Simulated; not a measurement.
Gas-phase electronic energies from the program, PBE0-D4/def2-TZVP geometries. CCSD(T)/CBS is the MP2 limit (def2-TZVPP, def2-QZVPP) plus CCSD(T) − MP2 in def2-TZVPP, frozen cores. This one scheme is used for every species. Scalar relativity is left out up to krypton. Each species was taken in one conformer, which may not be the lowest.

Consider the ligand exchange at a Zn–S bond: `[NH2][Zn][SH]` + CH₃SH → `C[S][Zn][NH2]` + H₂S.

`[NH2][Zn][SH]`:

```xyz
6

N     1.234    0.471   -0.760
Zn   -0.290   -0.277   -0.119
S    -2.110   -1.269    0.475
H     1.223    1.460   -0.966
H     2.101    0.251   -0.291
H    -2.158   -0.636    1.660
```

CH₃SH:

Z-matrix (Å, degrees):
```
C
S 1 1.806
H 1 1.089 2 111.5
H 1 1.089 2 111.5 3 -123.8
H 1 1.090 2 106.2 3 118.1
H 2 1.342 1 97.1 3 61.9
```

`C[S][Zn][NH2]`:

```xyz
9

C    -0.031    1.505   -1.412
S     1.212    1.190   -0.114
Zn    0.431   -0.561    0.867
N    -0.313   -2.035    1.621
H     0.306    2.389   -1.953
H    -1.013    1.712   -0.989
H    -0.100    0.676   -2.115
H    -0.665   -1.960    2.565
H     0.174   -2.914    1.530
```

H₂S:

Z-matrix (Å, degrees):
```
S
H 1 1.341
H 1 1.341 2 92.3
```

```csv
species,CCSD(T)/CBS(def2) energy (Eh)
`[NH2][Zn][SH]`,-2232.70843
CH₃SH,-438.22835
`C[S][Zn][NH2]`,-2271.95901
H₂S,-398.97279
```

Question: Work out ΔE.

Answer: ΔE = (-2271.95901) + (-398.97279) − (-2232.70843) − (-438.22835) = 0.00498 Eh = +13.1 kJ/mol.

Largest T1 diagnostic among the species: 0.015.

Leaving LDA and LC-ωPBE aside and taking each functional with its dispersion term where it has one, the values, not all of them listed here, spread over 4.8 kJ/mol, from BLYP-D4 to PBE-QIDH. In def2-TZVPP, CCSD(T) changes the Hartree–Fock value by −5.1 kJ/mol (the triples alone add −1.0 kJ/mol) and MP2 changes it by −5.7 kJ/mol. From BLYP to BHLYP (50 % exact exchange), in def2-TZVPP and without D4, ΔE moves by +3.2 kJ/mol.

Wall-clock times of runs on species here (3 to 9 atoms): BLYP-D4/def2-TZVPP single point (4 runs), 0.2 to 2 s each; CCSD(T)/def2-TZVPP single point (2 runs), 0.3 to 1.4 s each; PBE0-D4/def2-TZVPP single point (4 runs), 0.25 to 3.1 s each; PBE0-D4/def2-TZVP relaxation (4 runs), 0.6 to 47 s each; CCSD(T)/def2-QZVPP single point (2 runs), 8 to 14 s each; PBE0-D4/def2-TZVP vibrational analysis (4 runs), 2.9 s to 2 min each. They ran on 2 to 4 threads of various Arm Neoverse and Intel Xeon processors (where recorded). Some hosts were shared with other jobs. The program was a development build.
